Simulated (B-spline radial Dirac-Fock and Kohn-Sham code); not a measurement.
The free californium atom: differential elastic cross section for positrons at 50.1 keV

These are calculated numbers from a radial finite-basis atomic code; the model is relativistic (Dirac) partial waves in the static field of the Dirac-Fock atom, without polarisation or absorption potentials.

The run's input, task.json:

```json
{"items": [{
  "Z": 98,
  "q": 0,
  "cfg": [[1, 0, 2], [2, 0, 2], [2, 1, 6], [3, 0, 2], [3, 1, 6], [3, 2, 10], [4, 0, 2], [4, 1, 6], [4, 2, 10], [4, 3, 14], [5, 0, 2], [5, 1, 6], [5, 2, 10], [5, 3, 10], [6, 0, 2], [6, 1, 6], [7, 0, 2]],
  "A": 251,
  "rrms": 5.8435,
  "do": "elastic",
  "energies": [[50100.0, 1]],
  "theta": [0, 0.5, 1, 2, 4, 8, 12, 16, 24, 32, 45, 60, 75, 90, 105, 120, 135, 150, 165, 180]
}]}
```

Launch: `python xray2_run.py task.json out`

| θ (°) | dσ/dΩ (a₀²/sr) | Sherman function |
| --- | --- | --- |
| 0 | 909 | 0.000 |
| 0.5 | 581 | 0.000 |
| 1 | 272 | 0.000 |
| 2 | 81.5 | 0.000 |
| 4 | 13.1 | 0.000 |
| 8 | 1.54 | 0.000 |
| 12 | 0.416 | 0.001 |
| 16 | 0.162 | 0.001 |
| 24 | 0.0427 | 0.002 |
| 32 | 0.0157 | 0.003 |
| 45 | 0.00473 | 0.005 |
| 60 | 0.00176 | 0.006 |
| 75 | 0.000833 | 0.007 |
| 90 | 0.000467 | 0.008 |
| 105 | 0.000298 | 0.008 |
| 120 | 0.000211 | 0.007 |
| 135 | 0.000164 | 0.006 |
| 150 | 0.000137 | 0.004 |
| 165 | 0.000124 | 0.002 |
| 180 | 0.000120 | 0.000 |

The total elastic cross section is 1.57 a₀², the first transport cross section 0.0129 a₀² and the second, weighted with (3/2) sin²θ, 0.0304 a₀². The mean deflection is ⟨1 − cos θ⟩ = 0.00825, and 0.095 % of the collisions scatter beyond 90°.
